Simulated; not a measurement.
The nuclear charge of the fermium ion Fm+ is varied continuously with 99 electrons held in [Rn] 5f12 7s1. Calculated with a radial shooting solver on a logarithmic mesh with Libxc functionals: scalar-relativistic Kohn-Sham, SCAN, spin-unpolarised, spherical densities, finite nucleus; meta-GGA in the generalised Kohn-Sham scheme; Fermi nuclear charge, rms radius 5.89 fm (estimated from 0.836 A^(1/3) + 0.57 fm). By the Hellmann-Feynman theorem dE/dZ = E(electron-nucleus)/Z, the electronic potential at the nucleus (averaged over a nucleus of fixed radius). The scalar-relativistic energy here is not variational (the density holds large components alone), so the two differ by a part that grows with Z.

Z       E (hartree)  E(electron-nucleus)/Z (hartree)  HOMO  e(HOMO) (eV)  <r> HOMO (bohr)
99.5    -34246.3139                         -884.793    5f        -5.537            1.168
99.75   -34471.4396                         -888.808    7s        -7.714            3.648
100     -34697.6072                         -892.833    7s        -9.530            3.493
100.25  -34924.8198                         -896.871    7s       -11.449            3.361

The central difference of E at Z = 100 is -906.760 hartree, to compare with the third column; the second derivative is -16.7 hartree. No converged solution with all levels bound was reached at Z = 100.5, 100.75, 101.

Timing: 7 timed runs behind this (3 unconverged or failed) lasted 0.22 to 2.6 s of wall time each (median 0.82 s), on one thread (processor not recorded).
